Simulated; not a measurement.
Harmonic frequencies (cm⁻¹) at PBE0-D4/def2-TZVP from the program: 23, 64, 87, 105, 121, 283, 302, 330, 421, 434, 449, 503, 528, 559, 660, 671, 687, 720, 872, 877, 917, 938, 940, 1151, 1920, 1921, 2199, 2208, 2211, 2221, 2225, 2593, 2693.

Each molecule was computed in one conformer, which needn't be the lowest.

Q: Which molecule is it?
A. `N=C=CC(=N)O`
B. `[SiH3]B[SiH3]`
C. `BC[SiH2]Cl`
D. `[BH2][SnH2][SiH2][SiH3]`

A: D.

Wall-clock times of runs on species here: PBE0-D4/def2-TZVP vibrational analysis (4 runs), 66 s to 3.2 min each. They ran on 2 to 4 threads of various AMD EPYC, Arm Neoverse and Intel Xeon processors (where recorded). Some shared hosts; development build.
